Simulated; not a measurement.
Question: Sg I, configuration [Rn] 5f14 6d5 7s1 (not the ground configuration). Calculated with a radial shooting solver on a logarithmic mesh with Libxc functionals: scalar-relativistic Kohn-Sham, LDA (Slater exchange, Perdew-Wang correlation), spin-unpolarised, spherical densities, point nucleus. Some entries of the table are withheld. Estimate them.

| orbital | occ. | eigenvalue (eV) | r(max) (bohr) | <1/r> (bohr^-1) |
|---|---|---|---|---|
| 1s | 2 | -166411.7 | 0.006031 | 165.6 |
| 2s | 2 | -32987.03 | 0.03798 | 39.00 |
| 2p | 6 | -25591.83 | 0.03434 | (1) |
| 3s | 2 | -8691.368 | 0.1091 | 14.04 |
| 3p | 6 | -6704.200 | 0.1162 | 11.34 |
| 3d | 10 | -5377.741 | 0.09577 | 10.31 |
| 4s | 2 | -2396.190 | 0.2418 | (2) |
| 4p | 6 | -1752.862 | 0.2669 | 5.111 |
| 4d | 10 | -1247.747 | 0.2694 | 4.594 |
| 4f | 14 | -756.8900 | 0.2281 | 4.249 |
| 5s | 2 | -581.2202 | 0.4860 | (3) |
| 5p | 6 | -370.6142 | 0.5515 | 2.393 |
| 5d | 10 | -191.9519 | 0.6104 | 2.025 |
| 6s | 2 | -90.4660 | 0.9945 | 1.250 |
| 6p | 6 | -39.5526 | 1.219 | 0.9472 |
| 5f | 14 | -28.6602 | 0.7038 | 1.520 |
| 7s | 1 | -6.8003 | 2.537 | 0.4171 |
| 6d | 5 | -3.3329 | 1.760 | 0.5406 |

Answer: 
(1) 2p <1/r> (bohr^-1): 29.08
(2) 4s <1/r> (bohr^-1): 6.145
(3) 5s <1/r> (bohr^-1): 2.884

Cost: the calculation behind this took 0.21 s of wall time on one thread (processor not recorded).
